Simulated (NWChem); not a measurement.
```json
[
 {"": "A", "SMILES": "c1cnc(-c2cccs2)nc1", "formula": "C8H6N2S", "geometry optimised at": "PBE0/def2-SVP"},
 {"": "B", "SMILES": "S[Si](S)(Cl)Cl", "formula": "SiH2S2Cl2", "geometry optimised at": "B3LYP/6-31G* (spherical d)"},
 {"": "C", "SMILES": "OP(=O)(O)O", "formula": "H3PO4", "geometry optimised at": "PBE0/def2-SVP"},
 {"": "D", "SMILES": "FCBr", "formula": "CH2BrF", "geometry optimised at": "B3LYP/6-31G* (spherical d)"}
]
```

### Question
Rank by dipole moment, lowest first, as NWChem gives it at PBE/3-21G. Flexible species stand in one conformer each, which need not be the lowest.

### Answer
C (0.63 D), A (1.33 D), D (1.84 D), B (2.57 D)
